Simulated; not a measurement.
## One elementary step

Start structure (AlSiN₂H₉, singlet), relaxed at PBE0-D4/def2-TZVP:

```
13
angstrom
Al -0.2415 -0.6974 -0.0142
Si 1.7539 0.3617 0.9202
N -1.3448 -1.6243 1.0141
N -0.5979 -0.5096 -1.7397
H -0.6287 3.0302 -0.6775
H -0.7864 2.3760 -1.0038
H 2.5813 1.0053 -0.1413
H 1.4057 1.4273 1.9048
H 2.6359 -0.6075 1.6337
H -2.1874 -2.0885 0.7163
H -1.2088 -1.7596 2.0024
H 0.0080 -0.0247 -2.3814
H -1.3894 -0.8887 -2.2337
```

The step: AlSiN₂H₇ ([NH2][Al]([NH2])[SiH3]) + H₂ → AlN₂H₅ ([NH2][AlH][NH2]) + SiH₄; bonds formed: Al1–H6, Si2–H5; bonds broken: Al1–Si2, H5–H6. Basis: def2-TZVPP and def2-QZVPP; cores frozen in the correlated methods. Extrapolation: Hartree–Fock as exp(−7.88 √X), correlation as X^−2.97. Energies below are by CCSD(T) at an estimated basis limit (MP2 extrapolated from triple and quadruple zeta, plus CCSD(T) − MP2 in triple zeta).

Problem. What are the electronic barrier and the energy of the step, from the start structure to the end structure? (An estimate is asked for; the value comes from the calculation.)

Solution. By the calculation: Barrier 1.678 eV; step energy -0.191 eV (downhill); reverse barrier, their difference, 1.869 eV. Barrier and step energy count from the start structure, the reverse barrier from the end structure.

The saddle point: One imaginary mode of 1160i cm⁻¹.
```
   pair  start (Å)  saddle (Å)  end (Å)
 Al1–H6       3.27        1.73     1.58
 Si2–H5       3.92        1.92     1.49
Al1–Si2       2.44        2.67     3.41
  H5–H6       0.75        1.10     2.84
```

Zero-point energy (harmonic, PBE0-D4): ZPE is 2.375 eV at the start and 2.400 eV at the saddle, so the barrier goes from 1.678 to 1.703 eV.

The T1 diagnostic stays at or below 0.013.

Labels in which every atom is bracketed show which atoms are joined, not bond orders.

For scale, one of the runs: CCSD(T)/def2-TZVPP, 272 basis functions (an equivalent command: `dft run in.yaml --threads 4`). Time: 100 s of wall clock on 4 CPU threads; the host was shared. Peak host memory: 6.8 GiB.
